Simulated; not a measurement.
# Cost against result

Saddle point of CH$_{4}$BF$_{3}$O, closed shell (BF₃ ([F][B]([F])[F]) + CH₄O ([CH3][OH]) → CH₃BF₂O ([CH3][O][B]([F])[F]) + HF; bonds formed: F2–H5; dative contacts that become bonds: B1–O6; bonds broken: B1–F2, H5–O6), PBE0-D4/def2-TZVP structure:

```
10
angstrom
B -0.1119 -1.2044 -0.0002
F 0.8736 -1.2474 -1.3697
F -1.0597 -2.1140 -0.1835
F 0.6744 -1.3076 1.0714
H 0.3913 -0.2580 -1.3039
O -0.4519 0.1640 -0.4327
C -0.1310 1.2764 0.3994
H -0.7765 1.2635 1.2781
H -0.3212 2.1810 -0.1759
H 0.9131 1.2462 0.7170
```

Barriers are electronic and count from the start structure reached by relaxing down the imaginary mode.

Program: an electronic-structure code. Basis: as named in each row. Cores are frozen in the correlated methods. B3LYP uses VWN-RPA correlation. Extrapolation: Hartree–Fock as exp(−7.88 √X), correlation as X^−2.97.

Times are rough, for one single point on 8 threads of a shared host (Arm Neoverse V1).

The estimate by CCSD(T) at an estimated basis limit (MP2 extrapolated from triple and quadruple zeta, plus CCSD(T) − MP2 in triple zeta) is 121.1 kJ/mol.

```csv
method,basis,time (s),barrier (kJ/mol),method less estimate
HF,STO-3G,under 1,115.4,-5.7
PBE-D4,STO-3G,under 1,-22.8,-143.9
SPW92,def2-SVP,under 1,68.9,-52.2
B3LYP-D4,6-31G,under 1,116.8,-4.3
PBE-D4,def2-SVP,under 1,83.8,-37.3
PBE0-D4,def2-SVP,under 1,101.6,-19.5
SPW92,def2-TZVPP,under 1,81.2,-39.9
PBE-D4,def2-TZVPP,1,94.6,-26.5
BLYP-D4,def2-TZVPP,1,103.3,-17.8
B3LYP-D4,def2-TZVPP,1,114.2,-6.9
BHLYP-D4,def2-TZVPP,1,131.3,10.2
PBE0-D4,def2-TZVPP,1,109.5,-11.6
CAM-B3LYP-D4,def2-TZVPP,2,115.4,-5.7
wB97M-V,def2-SVP,2,105.1,-16.0
r2SCAN-D4,def2-TZVPP,2,108.2,-12.9
r2SCAN0-D4,def2-TZVPP,2,117.6,-3.5
B2PLYP,def2-TZVPP,3,116.6,-4.5
PBE-QIDH,def2-TZVPP,3,117.8,-3.3
RPA on PBE,def2-TZVPP,3,115.9,-5.1
wB97X-V,def2-TZVPP,4,115.8,-5.3
wB97M-V,def2-TZVPP,4,114.7,-6.4
B97M-V,def2-TZVPP,4,122.1,1.0
CCSD(T),def2-SVP,4,117.8,-3.3
MP2,def2-QZVPP,11,115.5,-5.6
CCSD(T),def2-TZVPP,130,119.8,-1.3
```

All methods are single points on the PBE0-D4 structures; a negative value means that the method puts the saddle structure below the start.

The T1 diagnostic stays at or below 0.012.

The step is the kind of ligand exchange by which a precursor binds to a hydroxyl group, or is hydrolysed, in atomic layer deposition of oxides.

Labels in which every atom is bracketed show which atoms are joined, not bond orders.
